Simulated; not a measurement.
The aim was a calculation of C₃H₉In, charge +1, doublet, geometry from GFN2-xTB (such geometries of metal compounds can be far from the true shape) (a state made from the parent by changing its charge; the spin is typed, not shown lowest) (core potentials on In) with PBE0/def2-SV(P).

Here is a job for the program.
Input:
```yaml
crystal:
  atoms:
    - {symbol: In, position_ang: [-0.01459449, 0.12307668, -0.08003243]}
    - {symbol: C, position_ang: [-1.21332375, -1.90868512, 0.19751126]}
    - {symbol: H, position_ang: [-0.58880252, -2.67841394, -0.24526533]}
    - {symbol: H, position_ang: [-2.12601746, -1.71911321, -0.35790670]}
    - {symbol: H, position_ang: [-1.36965118, -2.03756831, 1.26400781]}
    - {symbol: C, position_ang: [-0.21507133, 2.01031358, -1.29366667]}
    - {symbol: H, position_ang: [0.68750489, 2.11902042, -1.89540330]}
    - {symbol: H, position_ang: [-0.32159150, 2.84485438, -0.60032830]}
    - {symbol: H, position_ang: [-1.09837796, 1.90884052, -1.92477681]}
    - {symbol: C, position_ang: [1.50549555, -0.75577286, 1.52126054]}
    - {symbol: H, position_ang: [2.31397170, -0.03254945, 1.49570674]}
    - {symbol: H, position_ang: [1.79109384, -1.74329790, 1.17263736]}
    - {symbol: H, position_ang: [0.96439733, -0.76766314, 2.46228666]}
basis:
  gaussian:
    orbitals: def2-SV_P_.json
hamiltonian:
  xc: pbe0
total_charge: 1
magnetization: {spin_polarized: true, initial_magnetization: 1}
```
The basis file holds def2-SV(P) in the JSON format of the Basis Set Exchange.

Output, abridged:

```
Error: YAML parse error: error: line 2 column 3: crystal: missing field `lattice` (a structure is typed as `lattice` and `atoms`, a molecule's as `atoms` in Å alone, or read from a run's directory, `checkpoint`)
 --> <input>:2:3
  |
1 | crystal:
2 |   atoms:
  |   ^ crystal: missing field `lattice` (a structure is typed as `lattice` and `atoms`, a molecule's as `atoms` in Å alone, or read from a run's directory, `checkpoint`)
3 |     - {symbol: In, position_ang: [-0.01459449, 0.12307668, -0.08003…
4 |     - {symbol: C, position_ang: [-1.21332375, -1.90868512, 0.197511…
  |
```

Task: Diagnose this run.

Result: periodic was left out. The program stops before any SCF cycle: `Error: YAML parse error: error: line 2 column 3: crystal: missing field 'lattice' (a structure is typed as 'lattice' and 'atoms', a molecule's as 'atoms' in Å alone, or read from a run's directory, 'checkpoint')`. Mend: periodic: [false, false, false].
```diff
 crystal:
+  periodic: [false, false, false]
   atoms:
```
The mended run converges to -309.27042 Eh.
